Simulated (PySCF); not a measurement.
Screening by computed properties: pick the candidate that meets the target.

Species are written as SMILES; each is one conformer at its optimised geometry, gas phase, non-relativistic unless stated. Electronic properties by PySCF.

The conformers computed, where there is a choice (atom-mapped SMILES and torsion angles):
- `[O-:1][C:2]1[CH:3]=[C:4]1[C:5]([F:6])=[C:7]([F:8])[F:9]`: C3–C4–C5–F6 -179°
- `[CH3:1][C:2]#[C:3][Si@@:4]([F:5])([SiH2:6])[CH2:7][Cl:8]`: C3–Si4–C7–Cl8 -97°
- `[CH2:1][CH2:2][CH2:3][CH2:4][CH3:5]`: C1–C2–C3–C4 180°, C2–C3–C4–C5 180°
- `[CH3:1][N:2]([CH3:3])[Si:4]([OH:5])[O:6][SiH3:7]`: C1–N2–Si4–O5 161°, N2–Si4–O6–Si7 48°, H–O5–Si4–N2 -67°

(1) Wanted: isotropic g value below 2.002 (unrestricted B3LYP/pcH-1, mean-field spin–orbit) and smallest rotational constant above 0.8 GHz (GFN2-xTB), at GFN2-xTB geometries. Which candidate meets both?
A. `[O-][C]1C=C1C(F)=C(F)F` [radical]
B. `O([Si](O)N(C)C)[SiH3]` [radical]
C. `CC#C[Si@@](F)([SiH2])CCl` [radical]
D. `[CH2]CCCC` [radical]

## Answers

(1) B. Computed values:
```
                           species  isotropic g value  smallest rotational constant
   O([Si](O)N(C)C)[SiH3] [radical]            2.00167                     0.908 GHz
               [CH2]CCCC [radical]            2.00257                     1.949 GHz
  [O-][C]1C=C1C(F)=C(F)F [radical]            2.00315                     0.754 GHz
CC#C[Si@@](F)([SiH2])CCl [radical]            2.00409                     0.584 GHz
```

Cost: 4 timed runs behind this (inputs of 10 to 17 atoms) took 49 s to 2.4 min of wall time each, on one thread of Arm Neoverse V1. The hosts were shared with other jobs, which can slow a run.
